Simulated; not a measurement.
## CH9BOSi3: where a starting geometry ends

The starting geometry of this gas-phase singlet was optimised with GFN2-xTB.

```yaml
atoms:
  - { symbol: C, position_ang: [-0.3450, -0.7077, -0.6181] }
  - { symbol: B, position_ang: [-0.5186, -0.0118, 1.8291] }
  - { symbol: O, position_ang: [-0.6993, -1.7196, -1.1328] }
  - { symbol: Si, position_ang: [-1.2307, 1.6024, 0.9522] }
  - { symbol: Si, position_ang: [-0.3431, 1.1072, -1.2002] }
  - { symbol: Si, position_ang: [1.8962, 1.6217, -1.5419] }
  - { symbol: H, position_ang: [-1.2543, -0.7948, 2.3126] }
  - { symbol: H, position_ang: [0.5603, 0.0371, 2.3067] }
  - { symbol: H, position_ang: [-0.7222, 2.9517, 1.2698] }
  - { symbol: H, position_ang: [-2.6829, 1.8344, 0.8297] }
  - { symbol: H, position_ang: [-1.0322, 1.0361, -2.5004] }
  - { symbol: H, position_ang: [2.7617, 0.9256, -0.5862] }
  - { symbol: H, position_ang: [2.4097, 1.3041, -2.8769] }
  - { symbol: H, position_ang: [2.0929, 3.0596, -1.3411] }
  - { symbol: H, position_ang: [-0.1275, -0.7341, 0.5579] }
```

Task: Where would you expect an optimisation with r2SCAN-D4/def2-SVP to take it?

Result: It keeps its bonds.

The energy falls by 0.28 eV over 19 steps:

```json
{"step": "1", "E − E(last) (eV)": "0.279"}
{"step": "3", "E − E(last) (eV)": "0.038"}
{"step": "5", "E − E(last) (eV)": "0.015"}
{"step": "7", "E − E(last) (eV)": "0.006"}
{"step": "9", "E − E(last) (eV)": "0.003"}
{"step": "11", "E − E(last) (eV)": "0.002"}
{"step": "13", "E − E(last) (eV)": "0.001"}
{"step": "15", "E − E(last) (eV)": "0.000"}
{"step": "17", "E − E(last) (eV)": "0.000"}
{"step": "19", "E − E(last) (eV)": "0.000"}
```

Final geometry (Å):

```xyz
15

C    -0.4258   -0.7712   -0.7241
B    -0.4046   -0.0084    1.7332
O    -0.7162   -1.8288   -1.1631
Si   -1.1776    1.6714    0.9110
Si   -0.4563    1.0772   -1.2578
Si    1.8325    1.6186   -1.3975
H    -1.1588   -0.8506    2.1689
H     0.7331    0.0216    2.1528
H    -0.5326    2.9778    1.2557
H    -2.6631    1.8455    0.9213
H    -1.1545    1.2575   -2.5678
H     2.4987    1.2172   -0.1238
H     2.4836    0.9264   -2.5498
H     1.9407    3.0975   -1.5771
H    -0.0342   -0.7396    0.4785
```

No frequencies were run, so the end isn't proven a minimum. Run with an electronic-structure code, 3.4 min on 2 threads of Intel(R) Xeon(R) Processor @ 2.50GHz (Skylake/Cascade Lake), with other jobs on the host.
